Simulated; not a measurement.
Isolated molecules relaxed with PBE0-D4/def2-TZVP; ΔE leaves out vibrations. CBS: MP2 limit from def2 TZ/QZ plus the TZ coupled-cluster correction, frozen cores. This one scheme is used for every species. Functionals use def2-TZVPP. B3LYP here is the variant with VWN-RPA as its local correlation; programs differ in this. HSE06 is defined as in plane-wave codes. For Se outer-core shells are correlated without core-valence functions, which leaves a few kJ/mol of doubt a bond. Scalar relativity is left out up to krypton. One conformer a species, not always the lowest.

Reaction (substitution at a C–C bond): `C=C([SeH])CO` + HCl → `C=C(Cl)[SeH]` + CH₃OH

`C=C([SeH])CO`:

Z-matrix (Å, degrees):
```
C
O 1 1.406
C 1 1.494 2 110.1
H 1 1.101 2 111.2 3 120.4
H 1 1.099 2 111.7 3 -120.4
H 2 0.959 1 108.4 3 173.7
Se 3 1.910 1 115.1 2 179.3
C 3 1.325 1 124.4 2 -5.6
H 7 1.471 3 95.4 1 -45.2
H 8 1.083 3 121.8 1 179.3
H 8 1.083 3 119.7 1 -0.8
```

HCl:

Cartesian coordinates in Å:
```
Cl -0.005 -0.512 -0.383
H 0.005 0.512 0.383
```

`C=C(Cl)[SeH]`:

Z-matrix (Å, degrees):
```
C
C 1 1.325
H 1 1.082 2 120.3
H 1 1.083 2 121.1 3 179.8
Cl 2 1.725 1 121.3 3 177.4
Se 2 1.902 1 121.9 3 -7.0
H 6 1.469 2 94.7 1 143.1
```

CH₃OH:

Z-matrix (Å, degrees):
```
C
O 1 1.409
H 1 1.097 2 112.4
H 1 1.090 2 107.0 3 -118.5
H 1 1.097 2 112.4 3 123.0
H 2 0.959 1 108.5 3 -61.6
```

```tsv
level	ΔE (kJ/mol)	difference from CCSD(T)/CBS
LDA (SPW92)	45.1	1.1
PBE-D4	34.2	-9.8
r2SCAN-D4	38.7	-5.3
B97M-V	41.0	-3.0
PBE0-D4	40.4	-3.6
B3LYP-D4	37.2	-6.8
r2SCANh-D4	40.6	-3.4
r2SCAN0-D4	43.1	-0.9
HSE06-D4	39.9	-4.1
BHLYP-D4	42.9	-1.1
CAM-B3LYP-D4	42.5	-1.5
ωB97X-V	41.8	-2.2
ωB97M-V	42.8	-1.2
B2PLYP	38.1	-5.9
PBE-QIDH	44.0	0.0
PBE	31.7	-12.3
revPBE	26.5	-17.5
BLYP	27.0	-17.0
r2SCAN	37.7	-6.3
B3LYP	33.7	-10.3
r2SCANh	39.5	-4.5
HSE06	37.9	-6.1
BHLYP	41.2	-2.8
CAM-B3LYP	40.3	-3.7
LC-ωPBE	41.9	-2.1
RPA@PBE/def2-TZVPP	43.5	-0.5
HF/def2-SVP	54.0	10.0
CCSD/def2-SVP	53.0	9.0
CCSD(T)/def2-SVP	52.2	8.2
HF/def2-TZVPP	44.4	0.4
MP2/def2-TZVPP	44.9	0.9
SCS-MP2/def2-TZVPP	42.1	-1.9
CCSD/def2-TZVPP	48.2	4.2
CCSD(T)/def2-TZVPP	46.8	2.8
HF/def2-QZVPP	44.0	0.0
MP2/def2-QZVPP	43.1	-0.9
SCS-MP2/def2-QZVPP	40.7	-3.3
HF/CBS(def2)	43.9	-0.1
MP2/CBS(def2)	42.1	-1.9
CCSD/CBS(def2)	45.5	1.5
CCSD(T)/CBS	44.0	0
```

Largest T1 diagnostic among the species: 0.010.

At CCSD(T), def2-SVP lies +8.2 kJ/mol from the extrapolated value and def2-TZVPP +2.8 kJ/mol. Leaving LDA and LC-ωPBE aside and taking each functional with its dispersion term where it has one, the values, not all of them listed here, spread over 12.2 kJ/mol, from BLYP-D4 to PBE-QIDH. LDA lies +13.4 kJ/mol from PBE without D4. The D4 term adds +3.5 kJ/mol with B3LYP and +2.2 kJ/mol with PBE0; it sums over pairs of atoms, weighted by their polarisabilities, and B3LYP, whose exchange is more repulsive, gets the larger term.

CCSD(T)/CBS has its own doubt, a few kJ/mol and more with outer-core shells, so smaller differences from it don't rank the levels.

Wall-clock times of runs on species here (2 to 11 atoms): BLYP-D4/def2-TZVPP single point (4 runs), 0.2 to 3.1 s each; CAM-B3LYP-D4/def2-TZVPP single point (4 runs), 0.25 to 6 s each; B3LYP-D4/def2-TZVPP single point (4 runs), 0.25 to 7.5 s each; wB97X-V/def2-TZVPP single point (4 runs), 0.6 to 12 s each; PBE0-D4/def2-TZVP relaxation (4 runs), 0.65 to 65 s each; PBE0-D4/def2-TZVP vibrational analysis (4 runs), 1.5 s to 3.4 min each. They ran on 2 to 4 threads of Arm Neoverse V1 (where recorded). Some hosts were shared, and the program was a development build.
